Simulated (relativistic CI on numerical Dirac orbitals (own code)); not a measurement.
Slater and spin-orbit integrals, Lr64+

These numbers are calculated, not measured: Dirac-Coulomb-Breit CI, separate exchange-only KLI orbitals for each configuration, QED by a radiative potential, unscaled Slater integrals (own radial code, finite nucleus).

Slater integrals F^k, G^k are unscaled and averaged over j, outside the closed core [Ar] 3d10; ζ comes from projecting the Hamiltonian with its Breit term on Σ l·s of the shell.

- 4s²4p⁶4d³: F^2(4d,4d) = 379600, F^4(4d,4d) = 258670, ζ(4d) = 339730 cm⁻¹; <r>(4d) = 0.2612, <r^2>(4d) = 0.07822 (bohr units).
- 4s²4p⁶4d²4f: F^2(4d,4d) = 379410, F^4(4d,4d) = 258540, ζ(4d) = 339430, F^2(4d,4f) = 384870, F^4(4d,4f) = 248800, G^1(4d,4f) = 364250, G^3(4d,4f) = 260050, G^5(4d,4f) = 193830, ζ(4f) = 74892 cm⁻¹; <r>(4d) = 0.2614, <r^2>(4d) = 0.07832, <r>(4f) = 0.2381, <r^2>(4f) = 0.06382 (bohr units).
- 4s²4p⁵4d⁴: ζ(4p) = 2.9867e+06, F^2(4d,4d) = 379560, F^4(4d,4d) = 258640, F^2(4p,4d) = 378300, G^1(4p,4d) = 462620, G^3(4p,4d) = 296880, ζ(4d) = 339020 cm⁻¹; <r>(4p) = 0.2603, <r^2>(4p) = 0.07725, <r>(4d) = 0.2612, <r^2>(4d) = 0.07823 (bohr units).

Give the Racah parameters of the d shell in 4s²4p⁶4d³.

B = F²/49 − 5F⁴/441 = 4814 cm⁻¹ and C = 35F⁴/441 = 20529 cm⁻¹.

Averages of the first 10 configurations, taken without configuration mixing, which lowers the lowest level and can move excited configurations by several eV; other configurations of the list can lie among them:

```csv
Configuration,Parity,States,Average energy above the lowest level (eV)
4s²4p⁶4d³,even,120,193.2
4s²4p⁶4d²4f,odd,630,580.2
4s²4p⁵4d⁴,odd,1260,727.5
4s4p⁶4d⁴,even,420,1306.5
4s4p⁶4d³4f,odd,3360,1689.9
4s²4p⁶4d4f5s,odd,280,1799.8
4s²4p⁶4d²5s,even,90,1414.0
4s²4p⁶4d²5p,odd,270,1672.6
4s²4p⁶4d²5d,even,450,1922.7
4s²4p⁵4d³5s,odd,1440,1945.6
```

Cost: the run behind this took 2.7 s of wall time on one thread of Arm Neoverse N1. The host was shared with other jobs.
